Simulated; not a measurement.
The mean radii <r> (bohr) of the occupied orbitals of an atom or ion are listed with their occupations. All-electron calculation, Dirac Kohn-Sham, PBE, spin-unpolarised, spherical densities, point nucleus. Program: a radial shooting solver on a logarithmic mesh with Libxc functionals.

orbital  occ.      <r>
1s1/2       2  0.01296
2s1/2       2  0.05243
2p1/2       2  0.04211
2p3/2       1  0.05215

Name the element and its charge. Open shells, if any, fill j = l - 1/2 first.

Answer. Z = 95, americium, charge +88: Am88+ in [He] 2s2 2p3. The 1s radius gives Z: for a bare nucleus <r> = (2 gamma + 1)/(2Z) with gamma = sqrt(1 - (Z/c)^2), 0.01285 bohr for Z = 95, and screening makes it slightly larger (0.01296 here). The occupations add up to 7, and the charge is Z minus that.

Timing: the calculation behind this needed 0.07 s of wall time on one thread (processor not recorded).
